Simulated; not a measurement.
trans-dichloroethylene (C₂H₂Cl₂), singlet, at a GFN2-xTB geometry. Base run: the program with PBE/3-21G.

Here is a job for the program.
Input:
```yaml
crystal:
  periodic: [false, false, false]
  atoms:
    - {symbol: Cl, position_ang: [2.10328556, 0.36099099, 0.01830268]}
    - {symbol: C, position_ang: [0.55226406, -0.36482497, -0.00124048]}
    - {symbol: C, position_ang: [-0.55226406, 0.36482497, 0.00124048]}
    - {symbol: Cl, position_ang: [-2.10328556, -0.36099099, -0.01830268]}
    - {symbol: H, position_ang: [0.55829032, -1.44326218, -0.01538865]}
    - {symbol: H, position_ang: [-0.55829032, 1.44326218, 0.01538865]}
basis:
  gaussian:
    orbitals: 3-21G.json
hamiltonian:
  xc: pbe
```
The basis file holds 3-21G in the JSON format of the Basis Set Exchange.

Each row names what was changed in the base input (with any setting that the change needs).

```
change                                                          ΔE vs base (mEh)
--------------------------------------------------------------  ----------------
base                                                                       0.000
occupation = up:Ag:11 Au:3 Bg:1 Bu:9 down:Ag:11 Au:3 Bg:1 Bu:9             810.6
occupation = up:Ag:10 Au:3 Bg:2 Bu:9 down:Ag:10 Au:3 Bg:2 Bu:9             0.000
occupation = up:Ag:10 Au:3 Bg:3 Bu:8 down:Ag:10 Au:3 Bg:3 Bu:8             672.2
occupation = up:Ag:10 Au:4 Bg:2 Bu:8 down:Ag:10 Au:4 Bg:2 Bu:8            1700.2
symmetry_tolerance_ang = 0.01                                              0.000
occupation = up:Ag:10 Au:4 Bg:1 Bu:9 down:Ag:10 Au:4 Bg:1 Bu:9            1708.1
```
